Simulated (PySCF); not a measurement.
Isomers of C6H9Br.

All values: B3LYP/def2-SVPD (PySCF) at PBE0-D3(BJ)/def2-SVP geometries, gas phase, one conformer each. Core orbitals are frozen in the response; Δα² is half the sum of the squared differences of the principal polarisabilities. The calculation is non-relativistic, for bromine too.

(1) Rank by mean static polarisability, lowest first.
A. `Br[C@@H]1C[C@H]2C[C@@H]1C2`
B. `[CH2:1]=[C:2]1[CH2:3][CH2:4][CH2:5][C@@H:6]1[Br:7]` with C1–C2–C3–C4 178°, C2–C3–C4–C5 -24°, C3–C4–C5–C6 37°, C4–C5–C6–Br7 80°
C. `[CH2:1]=[C:2]([Br:3])[C:4](=[CH2:5])[CH2:6][CH3:7]` with C1–C2–C4–C5 174°, C2–C4–C6–C7 -76°

(2) Rank by HOMO energy, highest first.
A. `[Br:1][C:2]1=[CH:3][CH2:4][CH2:5][CH2:6][CH2:7]1` with C2–C3–C4–C5 15°, C3–C4–C5–C6 -45°, C4–C5–C6–C7 61°, C5–C6–C7–C2 -44°
B. `[CH2:1]=[C:2]1[C@@H:3]([Br:4])[C@@H:5]1[CH2:6][CH3:7]` with C3–C5–C6–C7 84°
C. `Br[C@@H]1C[C@H]2C[C@@H]1C2`
D. `[CH2:1]=[C:2]1[CH2:3][CH2:4][CH2:5][C@@H:6]1[Br:7]` with C1–C2–C3–C4 178°, C2–C3–C4–C5 -24°, C3–C4–C5–C6 37°, C4–C5–C6–Br7 80°
E. `[CH2:1]=[C:2]([Br:3])[C:4](=[CH2:5])[CH2:6][CH3:7]` with C1–C2–C4–C5 174°, C2–C4–C6–C7 -76°

Answers

(1) A (13.00 Å³), B (13.81 Å³), C (14.51 Å³).

(2) A (-6.60 eV), E (-6.76 eV), D (-7.00 eV), B (-7.22 eV), C (-7.42 eV).

All values together:

```csv
SMILES,μ (D),HOMO (eV),LUMO (eV),α (Å³),Δα (Å³)
C=C1CCC[C@@H]1Br,2.29,-7.00,-1.21,13.81,3.69
C=C(Br)C(=C)CC,1.88,-6.76,-1.50,14.51,6.20
C[C@@]1(Br)C[C@H]2C[C@H]21,2.25,-7.35,-0.49,13.21,3.45
C[C@@H]1C=C[C@]1(C)Br,2.33,-7.17,-0.83,13.72,3.07
BrC1=CCCCC1,2.28,-6.60,-0.22,13.73,5.95
Br[C@@H]1C[C@H]2C[C@@H]1C2,2.41,-7.42,-0.25,13.00,3.70
C=C1[C@@H](Br)[C@@H]1CC,2.15,-7.22,-1.20,14.39,5.22
Br[C@H]1[C@@H]2CC[C@H]1C2,2.27,-7.35,-0.24,13.01,4.06
```

Conformers: `[CH2:1]=[C:2]1[CH2:3][CH2:4][CH2:5][C@@H:6]1[Br:7]` with C1–C2–C3–C4 178°, C2–C3–C4–C5 -24°, C3–C4–C5–C6 37°, C4–C5–C6–Br7 80°; `[CH2:1]=[C:2]([Br:3])[C:4](=[CH2:5])[CH2:6][CH3:7]` with C1–C2–C4–C5 174°, C2–C4–C6–C7 -76°; `[Br:1][C:2]1=[CH:3][CH2:4][CH2:5][CH2:6][CH2:7]1` with C2–C3–C4–C5 15°, C3–C4–C5–C6 -45°, C4–C5–C6–C7 61°, C5–C6–C7–C2 -44°; `[CH2:1]=[C:2]1[C@@H:3]([Br:4])[C@@H:5]1[CH2:6][CH3:7]` with C3–C5–C6–C7 84°.

Timing: 8 timed runs behind this (TDDFT B3LYP/def2-SVPD; inputs of 16 atoms) took 41 s to 2 min of wall time each (median 67 s), on one thread of various AMD EPYC, Arm Neoverse and Intel Xeon processors (where recorded). Some hosts were shared with other jobs, which can slow a run.
